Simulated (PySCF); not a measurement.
Isomers of C7H9F3O, one GFN2-xTB conformer each. Single-point energies are computed at PBE0/pcSseg-1 (PySCF, gas phase, no added dispersion term), electronic only.

```json
{"SMILES": "CO[C@@H]1C/C(=C/C(F)F)[C@@H]1F", "GFN2-xTB relative energy (kJ/mol)": "164.5"}
{"SMILES": "C=CC(=C)[C@H](OC)C(F)(F)F", "GFN2-xTB relative energy (kJ/mol)": "197.7"}
{"SMILES": "C[C@@]1(C(=O)F)CC[C@@H](F)[C@H]1F", "GFN2-xTB relative energy (kJ/mol)": "0.0"}
{"SMILES": "C=CC/C(=C\\C(F)(F)F)CO", "GFN2-xTB relative energy (kJ/mol)": "180.3"}
{"SMILES": "O=C(C1CCCC1)C(F)(F)F", "GFN2-xTB relative energy (kJ/mol)": "41.9"}
{"SMILES": "FC(F)[C@@H]1[C@H]2O[C@H]2CC[C@H]1F", "GFN2-xTB relative energy (kJ/mol)": "35.3"}
```

Conformers: `[CH3:1][O:2][C@@H:3]1[CH2:4]/[C:5](=[CH:6]/[CH:7]([F:8])[F:9])[C@@H:10]1[F:11]` with C1–O2–C3–C4 180°, C5–C6–C7–F8 -87°; `[CH2:1]=[CH:2][C:3](=[CH2:4])[C@H:5]([O:6][CH3:7])[C:8]([F:9])([F:10])[F:11]` with C1–C2–C3–C4 174°, C2–C3–C5–O6 -147°, C3–C5–O6–C7 168°; `[CH3:1][C@@:2]1([C:3](=[O:4])[F:5])[CH2:6][CH2:7][C@@H:8]([F:9])[C@H:10]1[F:11]` with C1–C2–C3–O4 -124°, C1–C2–C6–C7 164°, C2–C6–C7–C8 -31°, C6–C7–C8–F9 -110°, C7–C8–C10–F11 -102°; `[CH2:1]=[CH:2][CH2:3]/[C:4](=[CH:5]\[C:6]([F:7])([F:8])[F:9])[CH2:10][OH:11]` with C1–C2–C3–C4 108°, C2–C3–C4–C5 -108°, C3–C4–C10–O11 169°, C4–C10–O11–H -63°; `[O:1]=[C:2]([CH:3]1[CH2:4][CH2:5][CH2:6][CH2:7]1)[C:8]([F:9])([F:10])[F:11]` with O1–C2–C3–C4 19°, C2–C3–C4–C5 -104°, C3–C4–C5–C6 -35°, C4–C5–C6–C7 42°, C5–C6–C7–C3 -34°; `[F:1][CH:2]([F:3])[C@@H:4]1[C@H:5]2[O:6][C@H:7]2[CH2:8][CH2:9][C@H:10]1[F:11]` with F1–C2–C4–C5 55°, C2–C4–C5–O6 157°, C4–C5–O6–C7 112°, C5–O6–C7–C8 -111°, O6–C7–C8–C9 45°.

What does PBE0/pcSseg-1 give for the same structures?

| SMILES | PBE0/pcSseg-1 E (Eh) | PBE0/pcSseg-1 (kJ/mol) | GFN2-xTB (kJ/mol) | point group |
| --- | --- | --- | --- | --- |
| C[C@@]1(C(=O)F)CC[C@@H](F)[C@H]1F | -646.18245 | 0.0 | 0.0 | C1 |
| O=C(C1CCCC1)C(F)(F)F | -646.17734 | 13.4 | 41.9 | C1 |
| FC(F)[C@@H]1[C@H]2O[C@H]2CC[C@H]1F | -646.14627 | 95.0 | 35.3 | C1 |
| C=CC/C(=C\C(F)(F)F)CO | -646.12625 | 147.5 | 180.3 | C1 |
| C=CC(=C)[C@H](OC)C(F)(F)F | -646.11479 | 177.7 | 197.7 | C1 |
| CO[C@@H]1C/C(=C/C(F)F)[C@@H]1F | -646.09533 | 228.7 | 164.5 | C1 |

Both levels put the same isomer lowest; measured from each level's own lowest isomer, the values differ by up to 64.2 kJ/mol (CO[C@@H]1C/C(=C/C(F)F)[C@@H]1F: 164.5 against 228.7). As drawn, the lowest has a C=O bond and a quaternary carbon, which the highest lacks; the highest has a four-membered ring, two fluorines on one carbon and a C=C bond outside aromatic rings, which the lowest lacks.

Which frontier levels, dipoles and rotational constants go with these structures?

```
                            SMILES  HOMO (eV, PBE0/pcSseg-1)  LUMO (eV)  dipole (D)       A, B, C (MHz)
 C[C@@]1(C(=O)F)CC[C@@H](F)[C@H]1F                     -9.19      -0.85        1.79  1762, 876.3, 780.0
              O=C(C1CCCC1)C(F)(F)F                     -8.16      -1.48        3.11  2214, 700.2, 640.2
FC(F)[C@@H]1[C@H]2O[C@H]2CC[C@H]1F                     -8.11       1.34        2.19  1488, 955.8, 714.5
             C=CC/C(=C\C(F)(F)F)CO                     -7.76      -0.83        2.73  1167, 881.4, 583.0
         C=CC(=C)[C@H](OC)C(F)(F)F                     -7.03      -1.06        1.81  1379, 960.9, 801.3
    CO[C@@H]1C/C(=C/C(F)F)[C@@H]1F                     -7.65      -1.05        3.48  2495, 525.9, 491.9
```

As an exercise, what shares would exp(−E/RT) give at 1000 K from these electronic energies alone (no entropy, no degeneracies)?

RT = 8.314 kJ/mol: C[C@@]1(C(=O)F)CC[C@@H](F)[C@H]1F 83.4 %, O=C(C1CCCC1)C(F)(F)F 16.6 %, FC(F)[C@@H]1[C@H]2O[C@H]2CC[C@H]1F under 0.1 %, C=CC/C(=C\C(F)(F)F)CO under 0.1 %, C=CC(=C)[C@H](OC)C(F)(F)F under 0.1 %, CO[C@@H]1C/C(=C/C(F)F)[C@@H]1F under 0.1 %.

Cost: 6 timed runs behind this (PBE0/pcSseg-1 NMR shielding; inputs of 20 atoms) needed 37 s to 2.5 min of wall time each (median 47 s), on one thread of Arm Neoverse V2 (where recorded). Some hosts were shared with other jobs, which can slow a run.
